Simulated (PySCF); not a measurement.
Isomers of C6H10N2, mass 110.084 u with the commonest isotopes. Method: PBE0/def2-SVPD in PySCF (dipole) on a GFN2-xTB geometry, gas phase. One conformer each, none proved a minimum here; rigid rotors.

Task: Order these by rotational constant A, smallest first.
A. `[H]/[N:1]=[CH:2]\[C@@H:3]1[CH2:4][CH:5]=[N:6][CH2:7][CH2:8]1` with N1–C2–C3–C4 122°, C2–C3–C4–C5 -171°, C3–C4–C5–N6 17°, C5–N6–C7–C8 14°, N6–C7–C8–C3 -45°
B. `[CH3:1][CH2:2][c:3]1[cH:4][n:5][n:6]([CH3:7])[cH:8]1` with C1–C2–C3–C4 87°
C. `[H]/[N:6]=[C:5](/[CH2:4][CH2:3][CH2:2][CH3:1])[C:7]#[N:8]` with C1–C2–C3–C4 179°, C2–C3–C4–C5 177°, C3–C4–C5–N6 118°
D. `Cc1ncn(C)c1C`
E. `[CH3:1][CH2:2][c:3]1[cH:4][cH:5][n:6]([CH3:7])[n:8]1` with C1–C2–C3–C4 80°

Result: D (3382 MHz), C (3730 MHz), A (4461 MHz), E (5140 MHz), B (5420 MHz).

Task: Order these by radius of gyration √(Σ m r²/M), largest first.
A. `[CH3:1][CH2:2][c:3]1[cH:4][cH:5][n:6]([CH3:7])[n:8]1` with C1–C2–C3–C4 80°
B. `[CH3:1][CH2:2][c:3]1[cH:4][n:5][n:6]([CH3:7])[cH:8]1` with C1–C2–C3–C4 87°
C. `[H]/[N:1]=[CH:2]\[C@@H:3]1[CH2:4][CH:5]=[N:6][CH2:7][CH2:8]1` with N1–C2–C3–C4 122°, C2–C3–C4–C5 -171°, C3–C4–C5–N6 17°, C5–N6–C7–C8 14°, N6–C7–C8–C3 -45°
D. `[H]/[N:6]=[C:5](/[CH2:4][CH2:3][CH2:2][CH3:1])[C:7]#[N:8]` with C1–C2–C3–C4 179°, C2–C3–C4–C5 177°, C3–C4–C5–N6 118°
E. `Cc1ncn(C)c1C`

Result: D (2.392 Å), B (2.071 Å), A (2.045 Å), C (1.997 Å), E (1.897 Å).

Task: Order these by rotational constant B, smallest first.
A. `[CH3:1][CH2:2][c:3]1[cH:4][cH:5][n:6]([CH3:7])[n:8]1` with C1–C2–C3–C4 80°
B. `c1(n(cnc1C)C)C`
C. `[CH3:1][CH2:2][c:3]1[cH:4][n:5][n:6]([CH3:7])[cH:8]1` with C1–C2–C3–C4 87°
D. `[CH3:1][C:2]#[C:3][C@H:4]([NH2:5])/[CH:6]=[N:7]/[CH3:8]` with C3–C4–N5–H -57° and -173°, C3–C4–C6–N7 123°
E. `[H]/[N:1]=[CH:2]\[C@@H:3]1[CH2:4][CH:5]=[N:6][CH2:7][CH2:8]1` with N1–C2–C3–C4 122°, C2–C3–C4–C5 -171°, C3–C4–C5–N6 17°, C5–N6–C7–C8 14°, N6–C7–C8–C3 -45°
F. `[H]/[N:6]=[C:5](/[CH2:4][CH2:3][CH2:2][CH3:1])[C:7]#[N:8]` with C1–C2–C3–C4 179°, C2–C3–C4–C5 177°, C3–C4–C5–N6 118°

Result: D (956.3 MHz), F (979.9 MHz), C (1261 MHz), A (1319 MHz), E (1486 MHz), B (2010 MHz).

| SMILES | point group | Ia (u·Å²) | Ib (u·Å²) | Ic (u·Å²) | κ | μa (D) | μb (D) | μc (D) |
| --- | --- | --- | --- | --- | --- | --- | --- | --- |
| [H]/N=C\[C@@H]1CC=NCC1 | C1 | 113.29 | 340.01 | 424.85 | -0.82 | 0.59 | 0.28 | 0.47 |
| [H]/N=C(\C#N)CCCC | C1 | 135.50 | 515.76 | 608.98 | -0.90 | 1.78 | 1.34 | 0.23 |
| CCc1cnn(C)c1 | C1 | 93.24 | 400.67 | 450.37 | -0.94 | 0.06 | 2.26 | 0.27 |
| CC#C[C@H](N)/C=N/C | C1 | 135.64 | 528.45 | 619.08 | -0.90 | 0.16 | 2.08 | 0.56 |
| CCc1ccn(C)n1 | C1 | 98.32 | 383.27 | 439.39 | -0.92 | 1.66 | 1.07 | 0.44 |
| Cc1ncn(C)c1C | Cs | 149.43 | 251.43 | 391.40 | -0.31 | 3.19 | 2.37 | 0.00 |

Time and hardware: 6 timed runs behind this (TDDFT PBE0/def2-SVPD; inputs of 18 atoms) took 30 to 78 s of wall time each (median 41 s), on one thread of various AMD EPYC, Arm Neoverse and Intel Xeon processors. The hosts were shared with other jobs.
